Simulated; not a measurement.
The numbers below are computed, except where a source is named.
Pt3+, configuration [Kr] 4d10 4f14 5s1 5p6 5d8 (not the ground configuration).

Code: a radial shooting solver on a logarithmic mesh with Libxc functionals. Model: scalar-relativistic Kohn-Sham, r2SCAN, spin-polarised, spherical densities, finite nucleus; open shells are filled with parallel spins first (spin-orbit coupling, left out, can overturn this in heavy ions); meta-GGA in the generalised Kohn-Sham scheme; Fermi nuclear charge, rms radius 5.427 fm.

Energy parts (Ry):
| part | energy |
|---|---|
| total | -36811.7369 |
| kinetic | 41036.4266 |
| electron-nucleus | -91249.0654 |
| Hartree | 14107.6899 |
| exchange-correlation | -706.7880 |

Orbitals (lengths in bohr, moments of r in powers of bohr; r(max) is where P^2 peaks):
orbital  occ.  eigenvalue (Ry)   r(max)
1s up       1        -5772.439  0.01062
1s down     1        -5772.425  0.01062
2s up       1        -1018.586  0.06120
2s down     1        -1018.559  0.06120
2p up       3        -883.0976  0.05059
2p down     3        -883.0741  0.05059
3s up       1        -242.3087   0.1724
3s down     1        -242.2980   0.1725
3p up       3        -202.6740   0.1716
3p down     3        -202.6610   0.1716
3d up       5        -159.5760   0.1400
3d down     5        -159.5546   0.1400
4s up       1        -54.86345   0.3899
4s down     1        -54.82412   0.3900
4p up       3        -41.80668   0.4098
4p down     3        -41.76858   0.4099
4d up       5        -25.85858   0.4181
4d down     5        -25.81173   0.4182
5s up       1        -10.54525   0.8682
5s down     0        -10.28978   0.8668
4f up       7         -8.16675   0.3860
4f down     7         -8.10312   0.3859
5p up       3         -7.07562   0.9718
5p down     3         -6.83200   0.9717
5d up       5         -3.05581    1.205
5d down     3         -2.86743    1.211

The highest occupied level is 5d down at -39.013 eV. The configuration is held as typed, so some empty levels lie below it. Spin moment in Bohr magnetons: 3. Summed over all electrons, <r^2> = 37.85 bohr^2, which gives a Langevin (diamagnetic) susceptibility term of -30 x 10^-6 cm^3/mol. The density falls to 0.001 e/bohr^3 at r = 3.30 bohr. The spin density at the nucleus is 1389 e/bohr^3 (1s 6, 2s 0, 3s 3, 4s 6, 5s 1374).

Timing: the calculation behind this needed 0.3 s of wall time on one thread (processor not recorded).
